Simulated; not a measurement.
Isolated molecules relaxed with PBE0-D4/def2-TZVP; ΔE leaves out vibrations. CCSD(T)/CBS adds triple-zeta CCSD(T) − MP2 to the extrapolated MP2 energy (def2 sets, frozen cores). DFT in def2-TZVPP. B3LYP here is the variant with VWN-RPA as its local correlation; programs differ in this. One conformer a species, not always the lowest.

Consider the redistribution: `NB(O)CF` + `C=CCO[SiH3]` → `C=CB(N)CF` + `OCO[SiH3]`.

```
             level  ΔE (kcal/mol)  difference from CCSD(T)/CBS
            PBE-D4           31.2                         -2.3
         r2SCAN-D4           32.6                         -0.9
           PBE0-D4           32.2                         -1.3
          B3LYP-D4           32.8                         -0.7
           ωB97X-V           32.5                         -1.0
           ωB97M-V           33.1                         -0.4
            B2PLYP           33.5                          0.0
               PBE           31.3                         -2.2
            r2SCAN           32.7                         -0.8
              PBE0           32.3                         -1.2
             B3LYP           33.0                         -0.5
     HF/def2-TZVPP           34.3                          0.8
    MP2/def2-TZVPP           34.1                          0.6
SCS-MP2/def2-TZVPP           33.7                          0.2
   CCSD/def2-TZVPP           33.5                          0.0
CCSD(T)/def2-TZVPP           33.1                         -0.4
     HF/def2-QZVPP           34.4                          0.9
    MP2/def2-QZVPP           34.4                          0.9
SCS-MP2/def2-QZVPP           34.0                          0.5
      HF/CBS(def2)           34.4                          0.9
     MP2/CBS(def2)           34.5                          1.0
    CCSD/CBS(def2)           33.9                          0.4
       CCSD(T)/CBS           33.5                            0
```

Largest T1 diagnostic among the species: 0.012.

From PBE to PBE0 (25 % exact exchange), in def2-TZVPP and without D4, ΔE moves by +1.0 kcal/mol.

CCSD(T)/CBS has its own doubt, a few kJ/mol and more with outer-core shells, so smaller differences from it don't rank the levels.

Wall-clock times of runs on species here (10 to 13 atoms): PBE-D4/def2-TZVPP single point (4 runs), 2.2 to 3.2 s each; B3LYP-D4/def2-TZVPP single point (4 runs), 3.9 to 6 s each; wB97X-V/def2-TZVPP single point (4 runs), 6 to 10 s each; wB97M-V/def2-TZVPP single point (4 runs), 9.5 to 14 s each; MP2/def2-QZVPP single point (4 runs), 22 to 34 s each; CCSD(T)/def2-TZVPP single point (4 runs), 1.9 to 5.8 min each. They ran on 2 to 4 threads of AMD EPYC 7R43 or Arm Neoverse V1 (where recorded). Some hosts were shared, so the times are rough. The program was a development build.
